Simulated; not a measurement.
Reactions of `C=C([SiH3])[SeH]`.

Calculated with an electronic-structure code (gas phase, PBE0-D4/def2-TZVP geometries, no zero-point term in ΔE). CBS: MP2 limit from def2 TZ/QZ plus the TZ coupled-cluster correction, frozen cores. This one scheme is used for every species. DFT in def2-TZVPP. For Ge, Se outer-core shells are correlated without core-valence functions, which leaves a few kJ/mol of doubt a bond. Scalar relativity is left out up to krypton. Each species was taken in one conformer, which may not be the lowest.

```tsv
reaction	B2PLYP (kcal/mol)	ωB97M-V (kcal/mol)	ωB97X-V (kcal/mol)
`C=C([SiH3])[SeH]` + `OCB[SiH3]` → `[SiH3]B[SiH3]` + `C=C([SeH])CO`	10.9	11.1	9.6
`C=C([SiH3])[SeH]` + `C=CCN` → `C=CC(N)[SeH]` + `C=C[SiH3]`	-0.8	-1.2	-0.9
`C=C([SiH3])[SeH]` + `[AlH2][CH2]Cl` → `Cl[CH2][AlH][SeH]` + `C=C[SiH3]`	-39.8	-40.1	-39.4
`C=C([SiH3])[SeH]` + `OCOB[SiH3]` → `OCOB[SeH]` + `C=C([SiH3])[SiH3]`	-29.3	-29.3	-28.2
`C=C([SiH3])[SeH]` + `CO[SiH](C)F` → `CO[Si](C)(F)[SeH]` + `C=C[SiH3]`	-21.7	-23.3	-22.8
`C=C([SiH3])[SeH]` + H₂O → `C=C(O)[SiH3]` + H₂Se	7.8	7.0	6.4
`C=C([SiH3])[SeH]` + `O[SiH3]` → `C=C([SiH3])[SiH2]O` + H₂Se	-9.6	-11.3	-10.8
`C=C([SiH3])[SeH]` + H₂Se → `[SeH][SeH]` + `C=C[SiH3]`	-8.6	-8.4	-8.1
`C=C([SiH3])[SeH]` + GeH₄ → `C=[C]([GeH3])[SeH]` + SiH₄	3.0	3.5	3.2
`C=C([SiH3])[SeH]` + `CC[SiH3]` → `CC[SiH2][SeH]` + `C=C[SiH3]`	-23.1	-24.1	-23.6
```

Q: Give the CCSD(T)/CBS values in the same order. (An estimate is asked.)

A: Computed: 10.0, -1.0, -40.5, -29.3, -23.0, 10.5, -10.2, -7.1, 2.6, -23.9 kcal/mol.

Largest T1 diagnostic: 0.014, for `OCOB[SiH3]`.

Wall times of runs on species here (3 to 13 atoms): PBE0-D4/def2-TZVPP single point (25 runs), 0.2 to 8 s each on 2 to 4 threads, plus one NVIDIA H100 GPU for one of the runs; PBE0-D4/def2-TZVP vibrational analysis (16 runs), 0.8 s to 3.4 min each on 2 to 4 threads. They ran on various AMD EPYC, Arm Neoverse and Intel Xeon processors (where recorded). Some hosts and some GPUs were shared with other jobs. The program was a development build.
